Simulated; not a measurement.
Pa IV, configuration [Rn] 5f2. All-electron calculation, Dirac Kohn-Sham, LDA (Slater exchange, VWN5 correlation), spin-unpolarised, spherical densities, finite nucleus; open shells are shared between the two j in proportion to 2j + 1; Fermi nuclear charge, rms radius 5.6995 fm. Program: a radial shooting solver on a logarithmic mesh with Libxc functionals.

Normalised radial functions P(r) = r R(r) (large component), r in bohr:

r,5d3/2,5f5/2
0.0006365,0.0000,0.0000
0.000741,0.0000,0.0000
0.0008558,0.0000,0.0000
0.0009963,0.0001,0.0000
0.001151,0.0001,0.0000
0.001339,0.0001,0.0000
0.001547,0.0002,0.0000
0.001786,0.0002,0.0000
0.00208,0.0003,0.0000
0.002402,0.0005,0.0000
0.002796,0.0006,0.0000
0.003229,0.0009,0.0000
0.003759,0.0013,0.0000
0.004342,0.0018,0.0000
0.005014,0.0025,0.0000
0.005837,0.0035,0.0000
0.006741,0.0050,0.0000
0.007848,0.0071,0.0001
0.009063,0.0100,0.0001
0.01055,0.0144,0.0001
0.01219,0.0201,0.0002
0.01407,0.0280,0.0004
0.01638,0.0395,0.0007
0.01892,0.0544,0.0011
0.02203,0.0754,0.0019
0.02544,0.1016,0.0030
0.02961,0.1370,0.0050
0.0342,0.1788,0.0079
0.0395,0.2286,0.0124
0.04598,0.2887,0.0196
0.0531,0.3494,0.0297
0.06182,0.4108,0.0453
0.0714,0.4570,0.0662
0.08312,0.4796,0.0962
0.09599,0.4615,0.1333
0.1109,0.3918,0.1793
0.1291,0.2537,0.2359
0.149,0.0644,0.2937
0.1735,-0.1770,0.3522
0.2004,-0.4085,0.3958
0.2333,-0.6018,0.4169
0.2694,-0.6832,0.4016
0.3111,-0.6262,0.3432
0.3622,-0.4034,0.2308
0.4183,-0.0634,0.0795
0.487,0.3668,-0.1155
0.5624,0.7600,-0.3157
0.6547,1.0738,-0.5190
0.7562,1.2209,-0.6816
0.8733,1.2090,-0.7978
1.017,1.0549,-0.8606
1.174,0.8303,-0.8635
1.367,0.5757,-0.8151
1.579,0.3645,-0.7325
1.838,0.1990,-0.6211
2.122,0.0988,-0.5052
2.451,0.0428,-0.3897
2.853,0.0149,-0.2774
3.295,0.0046,-0.1868
3.836,0.0011,-0.1123
4.43,0.0002,-0.0625
5.158,0.0000,-0.0297
5.957,0.0000,-0.0128

5d3/2: eigenvalue -119.46 eV, 2 radial nodes at r = 0.156, 0.428 bohr, <r> = 0.891 bohr, 90 % of the charge inside 1.30 bohr. 5f5/2: eigenvalue -24.771 eV, 1 radial node at r = 0.446 bohr, <r> = 1.47 bohr, 90 % of the charge inside 2.37 bohr.

The calculation behind this took 0.25 s of wall time on one thread (processor not recorded).
